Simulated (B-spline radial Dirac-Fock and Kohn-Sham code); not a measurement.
**X-ray scattering factor of Db⁷¹⁺**

System: Db⁷¹⁺, 1s2 2s2 2p6 3s2 3p6 3d10 4s2 4p4 (predicted ground configuration).

Calculated with a B-spline atomic structure program, using configuration-average Dirac-Fock orbitals. f₀ is the Fourier transform of the spherical electron density, S the Waller-Hartree incoherent function, and s = sin θ/λ. The electron scattering factor follows from the Mott-Bethe formula f_e = 0.023934 Å⁻¹·(Z − f₀)/s².

```
s (Å⁻¹)      f₀       S  f_e (Å)
      0  34.000   0.000        –
   0.08  33.966   0.035  265.644
   0.09  33.957   0.044  209.918
   0.11  33.936   0.066  140.565
   0.14  33.897   0.107   86.826
   0.17  33.848   0.157   58.926
   0.21  33.768   0.239   38.659
   0.26  33.646   0.363   25.263
   0.32  33.467   0.545   16.719
   0.39  33.214   0.799   11.296
   0.49  32.774   1.233    7.200
    0.6  32.193   1.794    4.840
   0.73  31.389   2.545    3.306
    0.9  30.178   3.628    2.211
   1.11  28.504   5.044    1.486
   1.36  26.372   6.738    1.017
   1.67  23.712   8.738    0.698
   2.06  20.603  11.019    0.476
   2.53  17.420  13.401    0.327
   3.11  14.312  15.853    0.224
   3.82  11.392  18.345    0.154
    4.7   8.711  20.956    0.104
   5.78   6.612  23.608    0.070
```

f₀ starts at the number of electrons, 34, and has fallen to half at s ≈ 2.61 Å⁻¹. The sum of ⟨r²⟩ over the electrons is 0.7171 bohr². For an ion f_e diverges as s goes to zero, because of the net charge.
